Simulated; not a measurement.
Isolated molecules relaxed with PBE0-D4/def2-TZVP; ΔE leaves out vibrations. CBS: MP2 limit from def2 TZ/QZ plus the TZ coupled-cluster correction, frozen cores. def2 core potentials past Kr. For I outer-core shells are correlated without core-valence functions, which leaves a few kJ/mol of doubt a bond. One conformer a species, not always the lowest.

`Cl[SiH2]I` + `C#CN(C)CN` → `NC[SiH](Cl)I` + `C#CNC`  (formal exchange of groups at the Si–H bond)

`Cl[SiH2]I`:

```xyz
5

Cl    0.646    1.187   -1.479
Si    0.062   -0.167   -0.063
I    -1.126    0.933    1.745
H     1.268   -0.811    0.493
H    -0.850   -1.141   -0.697
```

`C#CN(C)CN`:

Cartesian coordinates in Å:
```
C 1.422 -0.275 1.966
C 0.876 0.007 0.929
N 0.275 0.288 -0.230
C 0.163 1.694 -0.572
C -0.923 -0.520 -0.533
N -0.732 -1.929 -0.451
H 1.933 -0.523 2.864
H -0.591 2.215 0.034
H 1.126 2.181 -0.421
H -0.112 1.782 -1.625
H -1.742 -0.238 0.143
H -1.218 -0.247 -1.549
H -0.504 -2.208 0.495
H 0.027 -2.226 -1.051
```

`NC[SiH](Cl)I`:

Cartesian coordinates in Å:
```
N -0.885 -1.113 0.601
C 0.189 -0.138 0.703
Si 0.329 0.778 -0.925
Cl 1.610 2.366 -0.689
I 1.149 -0.697 -2.673
H -1.792 -0.667 0.614
H -0.859 -1.777 1.363
H 0.097 0.594 1.521
H 1.140 -0.659 0.853
H -0.978 1.315 -1.368
```

`C#CNC`:

Cartesian coordinates in Å:
```
C 0.771 2.054 -0.200
C 0.328 1.024 0.238
N -0.114 -0.145 0.716
C -0.302 -1.240 -0.220
H 1.168 2.966 -0.572
H -0.840 -0.058 1.411
H -0.553 -2.142 0.338
H 0.633 -1.415 -0.752
H -1.090 -1.044 -0.958
```

```
             level  ΔE (kJ/mol)
SCS-MP2/def2-TZVPP        -24.8
    CCSD/CBS(def2)        -31.3
```

(1) What does CCSD(T)/CBS give? (Best estimate.)

Largest T1 diagnostic among the species: 0.012.

Results:

(1) The program gave: -30.0 kJ/mol. The listed levels differ from it by 5.2, -1.3 kJ/mol.

CCSD(T)/CBS has its own doubt, a few kJ/mol and more with outer-core shells, so smaller differences from it don't rank the levels.

Wall-clock times of runs on species here (5 to 14 atoms): PBE0-D4/def2-TZVPP single point (4 runs), 1.4 to 3.8 s each; PBE0-D4/def2-TZVP relaxation (4 runs), 9.5 to 35 s each; PBE0-D4/def2-TZVP vibrational analysis (3 runs), 22 s to 2.8 min each; CCSD(T)/def2-TZVPP single point (4 runs), 8.5 s to 16 min each. They ran on 2 to 4 threads of Arm Neoverse V2 (where recorded). Some hosts were shared, and the program was a development build.
